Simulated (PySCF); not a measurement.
## The 8-electron isoelectronic series, non-relativistic

Calculated with PySCF 2.14 from differences of total energies of unrestricted determinants, without spin-orbit coupling. Each ion has its own even-tempered basis scaled to its charge (18s11p6d5f5g for the first); frozen: nothing. Ionisation energies in eV, correlation energies of the ion in mhartree.

```csv
ion,configuration,UHF,LDA,PBE,PBE0,r2SCAN,MP2 (all electrons),E_corr MP2,"NIST (with spin-orbit, Breit and QED)"
Ti(14+),[He] 2s2 2p4 (3P),938.47,938.99,940.80,940.67,940.97,939.99,-258.5,944.5 ± 1.6 (s)
Ni(20+),[He] 2s2 2p4 (3P),1745.0,1744.6,1747.4,1747.2,1747.8,1746.5,-262.9,1758 ± 4 (s)
Se(26+),[He] 2s2 2p4 (3P),2796.5,2795.2,2798.9,2798.8,2799.6,2798.0,-266.2,2820 ± 6 (s)
Zr(32+),[He] 2s2 2p4 (3P),4092.9,4090.7,4095.4,4095.3,4096.3,4094.5,-268.1,4127 ± 9 (s)
Pd(38+),[He] 2s2 2p4 (3P),5634.4,5631.2,5636.9,5636.8,5638.0,5635.9,-269.5,5683 ± 11 (s)
Te(44+),[He] 2s2 2p4 (3P),7420.7,7416.5,7423.3,7423.1,7424.6,7422.3,-271.5,7485 ± 4 (t)
Ce(50+),[He] 2s2 2p4 (3P),9452.0,9446.7,9454.6,9454.4,9456.2,9453.5,-271.8,9545 ± 4 (t)
Gd(56+),[He] 2s2 2p4 (3P),11728.1,11721.9,11730.8,11730.6,11732.7,11729.7,-272.7,11861 ± 5 (t)
Yb(62+),[He] 2s2 2p4 (3P),14249.2,14241.9,14251.9,14251.7,14254.0,14250.8,-272.6,14435 ± 15 (t)
Os(68+),[He] 2s2 2p4 (3P),17015.2,17006.9,17018.0,17017.8,17020.3,17016.8,-273.7,17270 ± 50 (t)
Pb(74+),[He] 2s2 2p4 (3P),20026.1,20016.7,20028.9,20028.7,20031.5,20027.7,-274.1,20380 ± 90 (t)
Pu(86+),[He] 2s2 2p4 (3P),26782.6,26771.1,26785.5,26785.3,26788.5,26784.2,-274.9,27400 ± 240 (t)
Fm(92+),[He] 2s2 2p4 (3P),30528.3,30515.6,30531.2,30530.9,30534.4,30529.9,-275.1,31300 ± 400 (t)
Rf(96+),[He] 2s2 2p4 (3P),33161.4,33148.1,33164.3,33164.1,33167.7,33163.0,-275.2,34100 ± 400 (t)
Ds(102+),[He] 2s2 2p4 (3P),37315.2,37300.8,37318.2,37317.9,37321.8,37316.8,-275.6,38500 ± 500 (t)
```

Interpolate the row of Ra(80+).

configuration [He] 2s2 2p4 (3P); UHF 23281.9; LDA 23271.4; PBE 23284.8; PBE0 23284.5; r2SCAN 23287.6; MP2 (all electrons) 23283.5; E_corr MP2 -274.2; NIST (with spin-orbit, Breit and QED) 23750 ± 150 (t).

Each ion has its own basis, so a series isn't perfectly smooth.

NIST values marked (s) are semi-empirical, (t) theoretical. Open shells are high-spin determinants of the terms that Hund's rules give; for the heavier ions, far from LS coupling, these are not the ground levels.

All relativistic terms are absent from the calculated values; where these lie close to NIST, scalar and spin-orbit shifts of opposite sign can cancel.
